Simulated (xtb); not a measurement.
C3H9OSi, charge +1, singlet, geometry from GFN2-xTB (a state made from the parent by changing its charge); GFN1-xTB (xtb).

Here is a job for xtb.
```
$ xtb mol.xyz --gfn 1 --chrg 1 --acc 30 --json

# file mol.xyz
14

C      1.40616693    -1.59921374    -0.31995285
C      1.79401661    -0.14021016    -0.21264551
O      0.68443354     0.70445607     0.06635947
Si    -0.85297082     0.90410602     0.23976636
C     -2.17600773    -0.40790840     0.05387261
H      2.29402823    -2.18794393    -0.53168011
H      0.69386912    -1.74957003    -1.12767145
H      0.97746640    -1.95207760     0.61484917
H      2.51029938     0.01941148     0.59779937
H      2.23076094     0.22188191    -1.14742228
H     -0.98918315     2.30504349     0.55186372
H     -2.53508052    -0.47107097    -0.97637970
H     -1.81174237    -1.40148815     0.33119651
H     -3.04934977    -0.19332543     0.67219459
```

It wrote (shortened):

```
   ID    Z sym.   atoms
    1    6 C      1, 2, 5
    2    8 O      3
    3   14 Si     4
    4    1 H      6-14

           -------------------------------------------------
          |                Calculation Setup                |
           -------------------------------------------------

           -------------------------------------------------
          |                 G F N 1 - x T B                 |
           -------------------------------------------------

          ...................................................
          :                      SETUP                      :
          :.................................................:
          :  # basis functions                  44          :
          :  # atomic orbitals                  43          :
          :  # shells                           29          :
          :  # electrons                        30          :
          :  # halogen bonds                     0          :
          :  max. iterations                   250          :
          :  Hamiltonian                  GFN1-xTB          :
          :  restarted?                      false          :
          :  GBSA solvation                  false          :
          :  PC potential                    false          :
          :  electronic temp.          300.0000000     K    :
          :  accuracy                   30.0000000          :
          :  -> integral cutoff          0.2000000E+02      :
          :  -> integral neglect         0.3000000E-06      :
          :  -> SCF convergence          0.3000000E-04 Eh   :
          :  -> wf. convergence          0.6000000E-03 e    :
          :  Broyden damping             0.4000000          :
          :  net charge                          1          :
          :  unpaired electrons                  0          :
          ...................................................

 iter      E             dE          RMSdq      gap      omega  full diag
   1    -17.5259727 -0.175260E+02  0.760E+00    5.62       0.0  T
   2    -17.5646178 -0.386451E-01  0.445E+00    5.07       1.0  T
   3    -17.5526755  0.119423E-01  0.104E+00    5.56       1.0  T
   4    -17.5663440 -0.136685E-01  0.279E-01    4.89       1.0  T
   5    -17.5681296 -0.178561E-02  0.840E-02    5.12       1.0  T
   6    -17.5682153 -0.857020E-04  0.346E-02    5.07       1.0  T
   7    -17.5682422 -0.268804E-04  0.431E-03    5.10       6.2  T
   8    -17.5682426 -0.427670E-06  0.913E-04    5.10      29.3  T

   *** convergence criteria satisfied after 8 iterations ***

         :::::::::::::::::::::::::::::::::::::::::::::::::::::
         ::                     SUMMARY                     ::
         :::::::::::::::::::::::::::::::::::::::::::::::::::::
         :: total energy             -17.368150668861 Eh    ::
         :: gradient norm              0.030482098763 Eh/a0 ::
         :: HOMO-LUMO gap              5.098404438901 eV    ::
         ::.................................................::
         :: SCC energy               -17.568242605638 Eh    ::
         :: -> electrostatic           0.106792613072 Eh    ::
         :: repulsion energy           0.204812155438 Eh    ::
         :: dispersion energy         -0.004720218661 Eh    ::
         :: halogen bond corr.         0.000000000000 Eh    ::
         :: add. restraining           0.000000000000 Eh    ::
         :: total charge               1.000000000000 e     ::
         :::::::::::::::::::::::::::::::::::::::::::::::::::::

           -------------------------------------------------
          |                Property Printout                |
           -------------------------------------------------

    * Orbital Energies and Occupations

         #    Occupation            Energy/Eh            Energy/eV
      -------------------------------------------------------------
         1        2.0000           -0.9906379             -26.9566
[...]
        11        2.0000           -0.6916979             -18.8221
        12        2.0000           -0.6652285             -18.1018
        13        2.0000           -0.6550999             -17.8262
        14        2.0000           -0.6438085             -17.5189
        15        2.0000           -0.6384399             -17.3728 (HOMO)
        16                         -0.4510770             -12.2744 (LUMO)
        17                         -0.4448530             -12.1051
        18                         -0.3581016              -9.7444
        19                         -0.3031037              -8.2479
        20                         -0.3012071              -8.1963
        21                         -0.2730789              -7.4309
        22                         -0.2668471              -7.2613
        23                         -0.2503013              -6.8110
        24                         -0.2361914              -6.4271
        25                         -0.2263216              -6.1585
        26                         -0.2167694              -5.8986
       ...                                ...                  ...
        43                          1.4399124              39.1820
      -------------------------------------------------------------
                  HL-Gap            0.1873629 Eh            5.0984 eV
             Fermi-level           -0.5447585 Eh          -14.8236 eV

  Mulliken/CM5 charges         n(s)   n(p)   n(d)
     1C    -0.10777 -0.25664   1.018  3.090  0.000
     2C     0.19938  0.11856   1.003  2.798  0.000
     3O    -0.32134 -0.38193   1.623  4.699  0.000
     4Si    0.64242  0.49399   1.305  1.268  0.785
     5C    -0.12364 -0.23043   1.008  3.115  0.000
     6H     0.07488  0.12723   0.925  0.000  0.000
     7H     0.05097  0.10553   0.949  0.000  0.000
     8H     0.05371  0.10814   0.946  0.000  0.000
     9H     0.06794  0.13134   0.932  0.000  0.000
    10H     0.06657  0.12993   0.933  0.000  0.000
    11H     0.07739  0.17154   0.923  0.000  0.000
    12H     0.10984  0.16419   0.890  0.000  0.000
    13H     0.10427  0.15885   0.896  0.000  0.000
    14H     0.10539  0.15970   0.895  0.000  0.000

Wiberg/Mayer (AO) data.
largest (>0.10) Wiberg bond orders for each atom

 ---------------------------------------------------------------------------
     #   Z sym  total        # sym  WBO       # sym  WBO       # sym  WBO
 ---------------------------------------------------------------------------
     1   6 C    3.991 --     2 C    1.019     8 H    0.981     7 H    0.981
                             6 H    0.978
     2   6 C    3.837 --     1 C    1.019    10 H    0.972     9 H    0.971
                             3 O    0.828
     3   8 O    2.543 --     4 Si   1.641     2 C    0.828
     4  14 Si   3.951 --     3 O    1.641     5 C    1.136    11 H    0.883
     5   6 C    3.994 --     4 Si   1.136    14 H    0.918    13 H    0.912
                            12 H    0.909
     6   1 H    0.995 --     1 C    0.978
     7   1 H    0.998 --     1 C    0.981
     8   1 H    0.998 --     1 C    0.981
     9   1 H    1.002 --     2 C    0.971
    10   1 H    1.002 --     2 C    0.972
    11   1 H    0.991 --     4 Si   0.883
    12   1 H    0.986 --     5 C    0.909
    13   1 H    0.990 --     5 C    0.912
    14   1 H    0.986 --     5 C    0.918
 ---------------------------------------------------------------------------

Topologies differ in total number of bonds
Writing topology from bond orders to xtbtopo.mol

 dipole moment from electron density (au)
     X       Y       Z
  -1.3973   0.4340   0.1530  total (Debye):    3.739

           -------------------------------------------------
          | TOTAL ENERGY              -17.368150668861 Eh   |
          | GRADIENT NORM               0.030482098763 Eh/α |
          | HOMO-LUMO GAP               5.098404438901 eV   |
           -------------------------------------------------

normal termination of xtb
```
